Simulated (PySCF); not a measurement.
# Computed structure and properties of ThO(NH)

System: ThO(NH) (singlet); start: displaced along the imaginary mode (Cs). Method: PySCF 2.14.0, RKS PBE, Th Stuttgart RSC 1997 with ECP60, O def2-SVP, N def2-SVP, H def2-SVP; non-relativistic Hamiltonian with scalar-relativistic core potentials where named; density fitting; no spin-orbit coupling.

Input of the relaxation:

```python
mol = gto.M(atom='''
Th     0.01929     0.00108     0.00397
O     -0.14852    -0.00833     1.90327
N     -0.13207    -0.00740    -2.02005
H     -0.24961    -0.01399    -3.05245''',
    basis={'Th': 'Stuttgart RSC 1997', 'O': 'def2-SVP', 'N': 'def2-SVP', 'H': 'def2-SVP'},
    ecp={'Th': 'Stuttgart RSC 1997'},
    charge=0, spin=0)
mf = dft.RKS(mol, xc='PBE')
mf.grids.atom_grid = (50, 194)  # f atoms: unpruned, at least (60, 302)
mf = mf.density_fit()  # fitting sets: Th AutoAux, O def2-universal-JKFIT, N def2-universal-JKFIT, H def2-universal-JKFIT
mf.conv_tol = 1e-08; mf.max_cycle = 55
mf.kernel(dm0)  # dm0: converged density of the start geometry
# quasi-Newton relaxation in Cartesian coordinates to a largest gradient under 0.00045 Eh/bohr, steps kept in the point group
```

Run from Python with OMP_NUM_THREADS=2; the lines above give its settings. Where DIIS fails, smearing, a level shift and second-order steps follow.
It took 2.4 min on 2 threads of Arm Neoverse N1 (shared host), from the converged density of the start.

Course of the relaxation:

```tsv
step	energy above end (eV)	largest force component within the symmetry (eV/Å)
0	0.5045	0.271
1	0.4938	0.299
2	0.3719	1.077
3	0.2335	1.997
4	0.1580	1.439
5	0.1058	0.858
6	0.0855	1.304
7	0.0566	1.093
8	0.0286	0.427
9	0.0208	0.382
10	0.0102	0.441
11	0.0038	0.366
12	0.0002	0.101
13	0.0000	0.012
14	0.0000	0.004
```

Relaxed geometry (Cs):

```xyz
4

Th    0.7155    0.0401    0.0032
O    -0.5973   -0.0335    1.3786
N    -0.0169   -0.0009   -1.8545
H    -0.6122   -0.0343   -2.6926
```

```tsv
contact	Å
Th1–O2 (O)	1.903
Th1–N3 (NH)	1.997
```

On the finer grid (75, 302):

* HOMO: -4.67 eV
* LUMO: -2.77 eV
* Dipole about the centre of mass: 5.59 D
* Set of Mulliken populations of Th1 outside the core potential: s 4.12, p 12.05, d 12.08, f 1.01
* D3(BJ) dispersion energy (not in the energies): -0.078 eV

```
atom  Mulliken (e)  Löwdin (e)  spin (e)
 Th1          0.74       -0.19      0.00
  O2         -0.41        0.05      0.00
  N3         -0.43        0.04      0.00
  H4          0.10        0.09      0.00
```

No frequency check is given for this geometry.

Rigid scan of O along the line from its metal:

```
distance to O2 (Å)  energy (eV)
              1.60        2.451
              1.70        0.928
              1.80        0.200
              1.90        0.000
              2.00        0.149
              2.10        0.520
              2.30        1.603
              2.60        3.413
              3.00        5.459
```

Rigid scan of NH along the line from its metal:

```csv
distance to N3 (Å),energy (eV)
1.70,2.074
1.80,0.800
1.90,0.174
2.00,0.000
2.10,0.134
2.20,0.470
2.40,1.463
2.70,3.100
```

One start shape was tried, so this needn't be the lowest isomer.
